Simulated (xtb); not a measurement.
xtb input (GFN2-xTB):

```bash
xtb mol.xyz --gfn 2 --ohess tight --chrg 0 --uhf 0
```
mol.xyz:
```
8

C     -1.33600315    -0.03324713     0.00062832
C      0.07080433    -0.04867777     0.32660145
F      0.74918448    -1.00665884    -0.44143010
F      0.68545316     1.11552981     0.07312663
H     -1.83715122    -1.06900338     0.20975908
H     -1.51903573     0.15249703    -1.01269238
H     -1.84218260     0.69963209     0.63459991
H      0.34329725    -0.36391566     1.37813700
```

Output:

```
           -------------------------------------------------
          |                Calculation Setup                |
           -------------------------------------------------

           -------------------------------------------------
          |                 G F N 2 - x T B                 |
           -------------------------------------------------

        Reference                      10.1021/acs.jctc.8b01176
      * Hamiltonian:
        H0-scaling (s, p, d)           1.850000    2.230000    2.230000
        zeta-weighting                 0.500000
      * Dispersion:
        s8                             2.700000
        a1                             0.520000
        a2                             5.000000
        s9                             5.000000
      * Repulsion:
        kExp                           1.500000    1.000000
        rExp                           1.000000
      * Coulomb:
        alpha                          2.000000
        third order                    shell-resolved
        anisotropic                    true
        a3                             3.000000
        a5                             4.000000
        cn-shift                       1.200000
        cn-exp                         4.000000
        max-rad                        5.000000

          ...................................................
          :                      SETUP                      :
          :.................................................:
          :  # basis functions                  20          :
          :  # atomic orbitals                  20          :
          :  # shells                           12          :
          :  # electrons                        26          :
          :  max. iterations                   250          :
          :  Hamiltonian                  GFN2-xTB          :
          :  restarted?                      false          :
          :  GBSA solvation                  false          :
          :  PC potential                    false          :
          :  electronic temp.          300.0000000     K    :
          :  accuracy                    1.0000000          :
          :  -> integral cutoff          0.2500000E+02      :
          :  -> integral neglect         0.1000000E-07      :
          :  -> SCF convergence          0.1000000E-05 Eh   :
          :  -> wf. convergence          0.1000000E-03 e    :
          :  Broyden damping             0.4000000          :
          :  net charge                          0          :
          :  unpaired electrons                  0          :
          ...................................................

 iter      E             dE          RMSdq      gap      omega  full diag
   1    -15.8325366 -0.158325E+02  0.432E+00   12.45       0.0  T
   2    -15.8802917 -0.477551E-01  0.232E+00   11.84       1.0  T
   3    -15.8818227 -0.153101E-02  0.119E+00   12.07       1.0  T
   4    -15.8821886 -0.365878E-03  0.119E-01   12.09       1.0  T
   5    -15.8821938 -0.524177E-05  0.644E-02   12.09       1.0  T
   6    -15.8821947 -0.868122E-06  0.997E-03   12.09       3.5  T
[...]
  moments of inertia/u·Å² :        0.5212076E+02   0.5714021E+02   0.9741846E+02
rotational constants/cm⁻¹ :        0.3234341E+00   0.2950222E+00   0.1730435E+00

 * 7 selected distances

     #   Z          #   Z                                           value/Å
     1   6 C        2   6 C                                       1.5128070 (max)
     2   6 C        3   9 F                                       1.3567719
     2   6 C        4   9 F                                       1.3565689
     1   6 C        5   1 H                                       1.0858675 (min)
     1   6 C        6   1 H                                       1.0874504
     1   6 C        7   1 H                                       1.0859449
     2   6 C        8   1 H                                       1.1014851

 * 3 distinct bonds (by element types)

   Z      Z             #   av. dist./Å        max./Å        min./Å
   1 H    6 C           4     1.0901870     1.1014851     1.0858675
   6 C    6 C           1     1.5128070     1.5128070     1.5128070
Molecule has the following symmetry elements: (sigma)
It seems to be the Cs point group
   6 C    9 F           2     1.3566704     1.3567719     1.3565689

           -------------------------------------------------
          |               Frequency Printout                |
           -------------------------------------------------
 projected vibrational frequencies (cm⁻¹)
eigval :       -0.00    -0.00     0.00     0.00     0.00     0.00
eigval :      178.20   355.44   436.31   524.95   884.84   927.57
eigval :     1105.98  1108.98  1114.72  1277.90  1289.35  1388.04
eigval :     1455.03  1461.98  2886.28  3054.66  3062.68  3066.53
 reduced masses (amu)
   1: 17.90   2: 16.64   3: 15.48   4: 10.29   5: 12.55   6: 16.27   7:  2.00   8: 12.52
   9: 14.72  10: 13.39  11:  9.94  12:  9.81  13:  8.30  14:  7.59  15: 10.37  16:  2.66
  17:  4.15  18:  3.55  19:  1.54  20:  1.58  21:  1.73  22:  1.62  23:  1.60  24:  1.97
 IR intensities (km·mol⁻¹)
   1:  2.81   2:  0.57   3:  0.02   4:  3.64   5:  1.63   6:  1.77   7:  0.04   8:  0.07
   9: 22.99  10: 11.38  11: 11.81  12: 68.86  13:153.51  14: 48.01  15:103.29  16: 26.92
  17: 30.61  18: 32.58  19:  5.31  20:  7.30  21: 41.22  22:  4.69  23:  5.22  24:  9.17
 Raman intensities (Ä⁴*amu⁻¹)
   1:  0.00   2:  0.00   3:  0.00   4:  0.00   5:  0.00   6:  0.00   7:  0.00   8:  0.00
   9:  0.00  10:  0.00  11:  0.00  12:  0.00  13:  0.00  14:  0.00  15:  0.00  16:  0.00
  17:  0.00  18:  0.00  19:  0.00  20:  0.00  21:  0.00  22:  0.00  23:  0.00  24:  0.00
 output can be read by thermo (or use thermo option).
 writing <g98.out> molden fake output.
 recommended (thermochemical) frequency scaling factor: 1.0
           -------------------------------------------------
          |             Thermodynamic Functions             |
           -------------------------------------------------

cs  symmetry found (for desy threshold:  0.10E+00) used in thermo

          ...................................................
          :                      SETUP                      :
          :.................................................:
          :  # frequencies                          18      :
          :  # imaginary freq.                       0      :
          :  linear?                             false      :
          :  only rotor calc.                    false      :
          :  symmetry                               cs      :
          :  rotational number                       1      :
          :  scaling factor                  1.0000000      :
          :  rotor cutoff                   50.0000000 cm⁻¹ :
          :  imag. cutoff                  -20.0000000 cm⁻¹ :
          :.................................................:

    mode    ω/cm⁻¹     T·S(HO)/kcal·mol⁻¹    T·S(FR)/kcal·mol⁻¹   T·S(vib)
   ------------------------------------------------------------------------
       1    178.20    -0.69982 ( 99.38%)    -0.67966 (  0.62%)    -0.69970
   ------------------------------------------------------------------------

   temp. (K)  partition function   enthalpy   heat capacity  entropy
                                   cal/mol     cal/K/mol   cal/K/mol   J/K/mol
 298.15  VIB   2.74                 1038.044      8.410      5.485
         ROT  0.411E+05              888.752      2.981     24.095
         INT  0.113E+06             1926.796     11.391     29.580
         TR   0.519E+27             1481.254      4.968     38.464
         TOT                        3408.0504    16.3588    68.0443   284.6972

       T/K    H(0)-H(T)+PV         H(T)/Eh          T*S/Eh         G(T)/Eh
   ------------------------------------------------------------------------
    298.15    0.543107E-02    0.637053E-01    0.323300E-01    0.313753E-01
   ------------------------------------------------------------------------

         :::::::::::::::::::::::::::::::::::::::::::::::::::::
         ::                  THERMODYNAMIC                  ::
         :::::::::::::::::::::::::::::::::::::::::::::::::::::
         :: total free energy         -15.758141066540 Eh   ::
         ::.................................................::
Note: The following floating-point exceptions are signalling: IEEE_DENORMAL
normal termination of xtb
         :: total energy              -15.789516360484 Eh   ::
         :: zero point energy           0.058274250139 Eh   ::
         :: G(RRHO) w/o ZPVE           -0.026898956195 Eh   ::
         :: G(RRHO) contrib.            0.031375293945 Eh   ::
         :::::::::::::::::::::::::::::::::::::::::::::::::::::

optimized geometry written to: xtbopt.xyz

           -------------------------------------------------
          | TOTAL ENERGY              -15.789516360484 Eh   |
          | TOTAL ENTHALPY            -15.725811036360 Eh   |
          | TOTAL FREE ENERGY         -15.758141066540 Eh   |
          | GRADIENT NORM               0.000187064211 Eh/α |
          | HOMO-LUMO GAP              13.590139579580 eV   |
           -------------------------------------------------

------------------------------------------------------------------------
------------------------------------------------------------------------
 total:
 SCF:
 ANC optimizer:
 analytical hessian:
```
